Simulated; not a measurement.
C12H10N2NbO2⁺, that is NbCp2(NCO)2 with one electron fewer. Charge 1, multiplicity 3. Geometry PBE-D4/def2-SVP, that of the neutral doublet; atoms count from 1.

```xyz
27

Nb    0.0235    0.0585   -0.0002
C    -1.2904   -1.4147   -1.3550
C    -0.3794   -0.7378   -2.2253
C    -0.7613    0.6447   -2.2456
C    -1.8868    0.8114   -1.3994
C    -2.2114   -0.4506   -0.8217
H    -1.3070   -2.4938   -1.1674
H     0.4399   -1.1886   -2.7975
H    -0.2410    1.4453   -2.7828
H    -2.3736    1.7648   -1.1661
H    -3.0312   -0.6483   -0.1202
C    -0.1267   -1.9742    1.2730
C    -0.2479   -0.8802    2.1845
C     1.0195   -0.2038    2.2053
C     1.9025   -0.8804    1.3213
C     1.1994   -1.9619    0.7203
H    -0.9038   -2.7183    1.0664
H    -1.1303   -0.6156    2.7787
H     1.2533    0.7043    2.7720
H     2.9259   -0.5709    1.0811
H     1.6045   -2.6657   -0.0175
N     1.6588    1.0348   -0.7546
C     2.5585    1.7567   -1.1241
O     3.4593    2.4410   -1.5053
N    -0.5175    1.8342    0.8646
C    -0.7098    2.9226    1.3592
O    -0.9271    3.9864    1.8565
```

In the def2 sets Nb takes a core potential; there is no spin–orbit coupling. Single mean-field runs in def2-TZVP are fitted with def2-universal-jkfit. At PBE0-D4/def2-TZVP a singlet of charge 1 lies 1.84 eV below the triplet at the same geometry.

Q: Estimate the Mulliken populations from the PBE0/def2-TZVP orbitals of the program.

A: 
| atom | charge (e) | spin (α − β) | d electrons |
| --- | --- | --- | --- |
| Nb1 | 0.60 | 0.86 | 3.20 |
| C2 | -0.16 | 0.10 | – |
| C3 | -0.08 | -0.01 | – |
| C4 | -0.08 | 0.13 | – |
| C5 | -0.08 | 0.05 | – |
| C6 | -0.07 | 0.01 | – |
| H7 | 0.18 | 0.00 | – |
| H8 | 0.18 | 0.00 | – |
| H9 | 0.19 | 0.00 | – |
| H10 | 0.19 | 0.00 | – |
| H11 | 0.18 | 0.00 | – |
| C12 | -0.17 | 0.09 | – |
| C13 | -0.08 | -0.02 | – |
| C14 | -0.08 | 0.15 | – |
| C15 | -0.07 | 0.03 | – |
| C16 | -0.07 | 0.02 | – |
| H17 | 0.18 | 0.00 | – |
| H18 | 0.18 | 0.00 | – |
| H19 | 0.19 | 0.00 | – |
| H20 | 0.18 | 0.00 | – |
| H21 | 0.18 | 0.00 | – |
| N22 | -0.34 | 0.14 | – |
| C23 | 0.28 | 0.01 | – |
| O24 | -0.19 | 0.16 | – |
| N25 | -0.34 | 0.14 | – |
| C26 | 0.28 | 0.01 | – |
| O27 | -0.19 | 0.16 | – |
Mulliken values depend strongly on the basis.

Q: Where does the spin sit?

A: Summed by element: Nb 0.86, C 0.54, H -0.01, N 0.28, O 0.33, of 2 unpaired in all. Largest on single atoms: Nb1 0.86, O27 0.16, O24 0.16.

Q: And the Mayer bond orders between heavy atoms (over 0.3)?

A: Nb1–C2 0.42 (2.39 Å); Nb1–C3 0.41 (2.40 Å); Nb1–C4 0.37 (2.45 Å); Nb1–C5 0.34 (2.48 Å); Nb1–C6 0.37 (2.43 Å); Nb1–C12 0.42 (2.40 Å); Nb1–C13 0.42 (2.39 Å); Nb1–C14 0.38 (2.43 Å); Nb1–C15 0.33 (2.48 Å); Nb1–C16 0.36 (2.45 Å); Nb1–N22 0.75 (2.05 Å); Nb1–N25 0.75 (2.05 Å); C2–C3 1.20 (1.43 Å); C2–C6 1.15 (1.44 Å); C3–C4 1.20 (1.43 Å); C4–C5 1.23 (1.42 Å); C5–C6 1.29 (1.43 Å); C12–C13 1.22 (1.43 Å); C12–C16 1.14 (1.44 Å); C13–C14 1.19 (1.44 Å); C14–C15 1.23 (1.42 Å); C15–C16 1.31 (1.42 Å); N22–C23 2.04 (1.21 Å); C23–O24 2.06 (1.19 Å); N25–C26 2.05 (1.21 Å); C26–O27 2.06 (1.19 Å).
